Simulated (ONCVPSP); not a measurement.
**uranium (U): ONCV pseudisation with PBEsol, fully relativistic reference atom.**

* Element: U (Z = 92)
* Generator: ONCVPSP 4.0.1
* Type: optimised norm-conserving Vanderbilt (ONCV)
* Functional: PBEsol
* Relativity: fully relativistic
* Frozen core: [Xe] 4f14 5d10
* Valence charge: 14
* Reference configuration: 5f3 6s2 6p6 6d2 7s1
* Partial waves: 6s+7s: rc 2.20 bohr, ncon 4, nbas 8, qcut 5.2 1/bohr, 2 projectors; 6p: rc 2.50 bohr, ncon 4, nbas 9, qcut 5.7 1/bohr, 1 projector; 6d: rc 4.00 bohr, ncon 4, nbas 9, qcut 4.2 1/bohr, 2 projectors, debl 3.9 Ha; 5f: rc 2.05 bohr, ncon 4, nbas 9, qcut 7.8 1/bohr, 2 projectors, debl 0.7 Ha
* Local potential: polynomial inside 1.50 bohr (lpopt 4, dvloc0 1 Ha)
* Core correction: Teter function, fcfact 2.25, rcfact 1.65

Open shells are filled in proportion to 2j + 1.

- Cutoffs needed: 26 Ha and 29 Ha (the cutoffs (Ha) at which the residual kinetic energy of the hardest occupied pseudo-wave falls to 1 and 0.1 mHa per electron)
- Ghost test: no bound ghost flagged; GHOST(+) flagged for s at 87.6 eV, d3/2 at 194.5 eV
- Largest excitation error: +79 meV (all-electron minus pseudo) for 5f3 6s2 6p6 6d0 7s2 7p1, out of 4 test configurations
- rms error of d²Exc/dni dnj: 7.14 mHa without and 3.34 mHa with the model core

Time and hardware: the ONCVPSP run behind this needed 8.6 s of wall time on one thread (processor not recorded).
